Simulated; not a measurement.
Fl I, 114 electrons, occupied as [Rn] 5f14 6d10 7s2 7p2 (a chosen configuration; the ground configuration is not known).

Calculated with a radial shooting solver on a logarithmic mesh with Libxc functionals: scalar-relativistic Kohn-Sham, PBE, spin-polarised, spherical densities, finite nucleus; open shells are filled with parallel spins first (spin-orbit coupling, left out, can overturn this in heavy ions); Fermi nuclear charge, rms radius 6.1 fm (estimated from 0.836 A^(1/3) + 0.57 fm).

Energy parts (eV):
part                       energy
total                 -1339639.05
kinetic                1802134.42
electron-nucleus      -3596158.23
Hartree                 473608.48
exchange-correlation    -19223.71

Orbitals (lengths in bohr, moments of r in powers of bohr; <r^-3> diverges for s and p1/2; r(max) is where P^2 peaks):
| orbital | occ. | eigenvalue (eV) | <r^-3> | <1/r> | <r^4> | r(max) |
|---|---|---|---|---|---|---|
| 1s up | 1 | -201827.7 | - | 196.3 | 5.535e-08 | 0.005008 |
| 1s down | 1 | -201827.7 | - | 196.3 | 5.535e-08 | 0.005008 |
| 2s up | 1 | -41462.05 | - | 46.33 | 6.645e-06 | 0.03307 |
| 2s down | 1 | -41462.05 | - | 46.33 | 6.645e-06 | 0.03307 |
| 2p up | 3 | -30732.38 | 126700 | 32.17 | 8.417e-06 | 0.03107 |
| 2p down | 3 | -30732.38 | 126700 | 32.17 | 8.417e-06 | 0.03107 |
| 3s up | 1 | -11163.14 | - | 16.41 | 0.0002379 | 0.09615 |
| 3s down | 1 | -11163.13 | - | 16.41 | 0.0002379 | 0.09615 |
| 3p up | 3 | -8308.520 | 33620 | 12.60 | 0.0003652 | 0.1054 |
| 3p down | 3 | -8308.514 | 33620 | 12.60 | 0.0003652 | 0.1054 |
| 3d up | 5 | -6640.190 | 2867 | 11.29 | 0.0002972 | 0.08758 |
| 3d down | 5 | -6640.186 | 2867 | 11.29 | 0.0002972 | 0.08758 |
| 4s up | 1 | -3218.749 | - | 7.157 | 0.004427 | 0.2134 |
| 4s down | 1 | -3218.741 | - | 7.157 | 0.004427 | 0.2134 |
| 4p up | 3 | -2296.002 | 9840 | 5.741 | 0.007388 | 0.2406 |
| 4p down | 3 | -2295.994 | 9840 | 5.741 | 0.007388 | 0.2406 |
| 4d up | 5 | -1661.836 | 793.2 | 5.122 | 0.009011 | 0.2436 |
| 4d down | 5 | -1661.829 | 793.2 | 5.122 | 0.009011 | 0.2436 |
| 4f up | 7 | -1082.135 | 186.2 | 4.755 | 0.008092 | 0.2049 |
| 4f down | 7 | -1082.127 | 186.2 | 4.755 | 0.008092 | 0.2049 |
| 5s up | 1 | -850.8472 | - | 3.396 | 0.06311 | 0.4243 |
| 5s down | 1 | -850.8336 | - | 3.396 | 0.06311 | 0.4243 |
| 5p up | 3 | -542.4766 | 2849 | 2.750 | 0.1177 | 0.4888 |
| 5p down | 3 | -542.4643 | 2849 | 2.750 | 0.1177 | 0.4888 |
| 5d up | 5 | -309.9621 | 204.2 | 2.352 | 0.1993 | 0.5370 |
| 5d down | 5 | -309.9455 | 204.2 | 2.352 | 0.1993 | 0.5370 |
| 5f up | 7 | -98.3482 | 35.83 | 1.925 | 0.4497 | 0.5881 |
| 5f down | 7 | -98.3246 | 35.84 | 1.925 | 0.4495 | 0.5881 |
| 6s up | 1 | -162.2850 | - | 1.562 | 1.048 | 0.8345 |
| 6s down | 1 | -162.2474 | - | 1.561 | 1.048 | 0.8345 |
| 6p up | 3 | -77.4225 | 595.9 | 1.195 | 2.693 | 1.015 |
| 6p down | 3 | -77.3955 | 596.0 | 1.195 | 2.682 | 1.016 |
| 6d up | 5 | -17.1535 | 25.93 | 0.8353 | 12.96 | 1.295 |
| 6d down | 5 | -16.9285 | 26.39 | 0.8422 | 12.22 | 1.293 |
| 7s up | 1 | -15.7030 | - | 0.5872 | 43.87 | 1.892 |
| 7s down | 1 | -14.9808 | - | 0.5963 | 41.54 | 1.875 |
| 7p up | 2 | -3.6285 | 40.31 | 0.3524 | 373.9 | 2.850 |
| 7p down | 0 | -2.4538 | 41.98 | 0.3561 | 372.2 | 2.821 |

The highest occupied level is 7p up at -3.628 eV. The electron density at the nucleus is 4.888e+07 e/bohr^3 (large components only). The spin density at the nucleus is -110.5 e/bohr^3 (1s -2.4, 2s 1.3, 3s 0.6, 4s 0.0, 5s 0.7, 6s 2.5, 7s -113.2). Spin moment in Bohr magnetons: 2. The density falls to 0.001 e/bohr^3 at r = 4.83 bohr.

Time and hardware: the calculation behind this took 0.39 s (wall time) on one thread (processor not recorded).
